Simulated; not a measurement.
Gas-phase electronic energies from the program, PBE0-D4/def2-TZVP geometries. CCSD(T)/CBS adds triple-zeta CCSD(T) − MP2 to the extrapolated MP2 energy (def2 sets, frozen cores). Double bonds are as drawn, so ΔE can hold a change between cis and trans. DFT in def2-TZVPP. Each species was taken in one conformer, which may not be the lowest.

`C[C](C)([AlH2])S` + `O/C=N/[SiH3]` → `[AlH2][O]/C=N\[SiH3]` + `CC(C)S`  (ligand exchange at the Al–C bond)

```
               species  r2SCAN energy (Eh)
    `C[C](C)([AlH2])S`          -760.26510
        `O/C=N/[SiH3]`          -460.55282
`[AlH2][O]/C=N\[SiH3]`          -703.58886
              `CC(C)S`          -517.28180
```

Work out ΔE.

ΔE = (-703.58886) + (-517.28180) − (-760.26510) − (-460.55282) = -0.05274 Eh = -138.5 kJ/mol. CCSD(T)/CBS gives -139.2 kJ/mol.

Largest T1 diagnostic among the species: 0.015.

In def2-TZVPP, CCSD(T) changes the Hartree–Fock value by +21.9 kJ/mol (the triples alone add +3.8 kJ/mol) and MP2 changes it by +23.8 kJ/mol. The D4 term adds +5.3 kJ/mol with B3LYP and +2.8 kJ/mol with PBE0; it sums over pairs of atoms, weighted by their polarisabilities, and B3LYP, whose exchange is more repulsive, gets the larger term.

B3LYP here is the variant with VWN-RPA as its local correlation; programs differ in this.

Wall-clock times of runs on species here (9 to 14 atoms): PBE0-D4/def2-TZVPP single point (4 runs), 1.8 to 5.5 s each; CCSD(T)/def2-TZVPP single point (4 runs), 59 s to 16 min each. They ran on 2 to 4 threads of Arm Neoverse N1 or Arm Neoverse V1 (where recorded). Some hosts were shared, so the times are rough. The program was a development build.
